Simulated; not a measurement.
C3H9Ga (`C[CH](C)[GaH2]`) at its PBE0-D4/def2-TZVP geometry, where that method's forces vanish. Charge 0, multiplicity 1.

```xyz
13

C     0.4517   -0.1120   -1.3963
C    -0.2499   -0.2969   -0.0551
C     0.7123   -0.7793    1.0251
Ga   -1.2910    1.3016    0.4979
H     1.2362    0.6492   -1.3368
H     0.9353   -1.0409   -1.7217
H    -0.2390    0.1958   -2.1852
H    -1.0259   -1.0677   -0.1839
H     1.1993   -1.7170    0.7317
H     0.2092   -0.9519    1.9797
H     1.5099   -0.0515    1.2056
H    -1.8597    2.2984   -0.5839
H    -1.5885    1.5723    2.0227
```

Problem. What forces (eV/Å) does ωB97M-V/def2-TZVPP give on these atoms in the Gaussian-basis code of the program? (An estimate is asked.)

Solution. The program gave:
```
C1   0.108 -0.002 -0.184
C2  -0.264  0.039  0.039
C3   0.143 -0.089  0.133
Ga4 -0.037  0.071  0.022
H5  -0.053 -0.045  0.004
H6  -0.037  0.071  0.025
H7   0.048 -0.020  0.058
H8   0.071  0.044  0.005
H9  -0.037  0.072  0.022
H10  0.034  0.015 -0.068
H11 -0.055 -0.040 -0.015
H12  0.052 -0.089  0.089
H13  0.029 -0.027 -0.128
```

Wall times of runs on this molecule (13 atoms): PBE0-D4/def2-TZVPP single point, 3 s; B97M-V/def2-TZVPP single point, 9 s; wB97M-V/def2-TZVPP single point, 12 s; PBE0-D4/def2-TZVP relaxation, 1.8 min; PBE0-D4/def2-TZVP vibrational analysis, 2.5 min. They ran on 4 threads of Arm Neoverse V2. The hosts were shared, and the program was a development build.
